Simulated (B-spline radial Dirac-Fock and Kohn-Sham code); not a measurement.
Ra²⁺: scattering cross sections and density moments

System: radium as Ra²⁺, [Xe] 4f14 5d10 6s2 6p6.

Calculated with an atomic code on a B-spline grid, using relativistic Hartree-Fock (Dirac-Fock) wave functions, averaged over the configuration.

* Sum of ⟨r⟩: 47.50 bohr
* Sum of ⟨r²⟩: 58.07 bohr²
* Sum of ⟨1/r⟩: 726.66 per bohr
* Langevin diamagnetic susceptibility: -46.0 × 10⁻⁶ cm³/mol
* Lamb shielding (α²/3)Σ⟨1/r⟩: 12900 ppm

Coherent scattering is the Thomson cross section weighted by f₀², without anomalous dispersion; incoherent scattering is Klein-Nishina weighted by S. The Lamb formula is the non-relativistic shielding expression. Electron correlation is left out.

```csv
hν (keV),coherent (b),incoherent (b),incoherent per electron (b)
5,3193,8.536,0.0993
10,1980,15.50,0.180
17.4793,1123,22.36,0.260
20,954.3,23.99,0.279
50,270.6,33.44,0.389
200,26.26,32.12,0.373
500,4.845,24.18,0.281
1000,1.275,17.96,0.209
```

Incoherent scattering overtakes coherent scattering between 50 and 200 keV.
